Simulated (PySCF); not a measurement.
Members of one family of related compounds. Computed with PySCF 2.14.0, density-fitted response routines, TDDFT CAM-B3LYP/def2-SVPD, vertical, gas phase, core orbitals frozen in the response. Geometries: PBE0-D3(BJ)/def2-SVP; one conformer of each isolated species. Triplets are in the Tamm–Dancoff approximation. 'Strongest' means the level of largest summed f among the lowest 10 singlets; it needn't be the same kind of state in each.

Question: Rank by computed lowest singlet excitation energy, lowest first.
A. `C[O+]([AlH3-])CO[SiH3]`
B. `C[O+]([AlH3-])CB(Cl)Cl`
C. `CB(C)C[O+](C)[AlH3-]`
D. `C(=O)OC[O+]([AlH3-])C`

Answer: B (5.59 eV), D (5.85 eV), C (6.10 eV), A (6.54 eV).

| SMILES | S1 (eV) | gap (eV) | strongest (eV) | f (S1) | α (au) | S1 mainly |
| --- | --- | --- | --- | --- | --- | --- |
| C[O+]([AlH3-])CB(Cl)Cl | 5.59 | 7.89 | 7.14 | 0.000 | 100.7 | H→L (71%) |
| C[O+]([AlH3-])COC=O | 5.85 | 9.07 | 7.57 | 0.001 | 80.1 | H-2→L (92%) |
| CB(C)C[O+](C)[AlH3-] | 6.10 | 8.83 | 7.36 | 0.003 | 99.9 | H-2→L (49%) |
| C[O+]([AlH3-])CO[SiH3] | 6.54 | 9.51 | 8.03 | 0.011 | 92.1 | H→L+2 (45%) |

H and L stand for HOMO and LUMO.

- `C[O+]([AlH3-])CB(Cl)Cl`: Löwdin shares by element: HOMO hydrogen 54% or more, aluminium 36%, oxygen 6%; LUMO boron 44%, chlorine 37%, carbon 11% or more.
- `C[O+]([AlH3-])COC=O`: Löwdin shares by element: HOMO hydrogen 55% or more, aluminium 37%, oxygen 5% or more; LUMO oxygen 44% or more, carbon 40% or more, hydrogen 8% or more.
- `CB(C)C[O+](C)[AlH3-]`: Löwdin shares by element: HOMO hydrogen 53% or more, aluminium 34%, oxygen 7%; LUMO boron 41%, carbon 36% or more (atoms not listed hold the other 23%).
- `C[O+]([AlH3-])CO[SiH3]`: Löwdin shares by element: HOMO hydrogen 52% or more, aluminium 34%, oxygen 6% or more; LUMO silicon 22%, oxygen 10% or more, aluminium 10%, carbon 9% or more (atoms not listed hold the other 50%).

Run times: 4 timed runs behind this (TDDFT CAM-B3LYP/def2-SVPD; inputs of 15 to 21 atoms) needed 3.5 to 4.5 min of wall time each, on one thread of AMD EPYC 7R43 or Arm Neoverse V1 (where recorded). Some hosts were shared, so the times are rough.
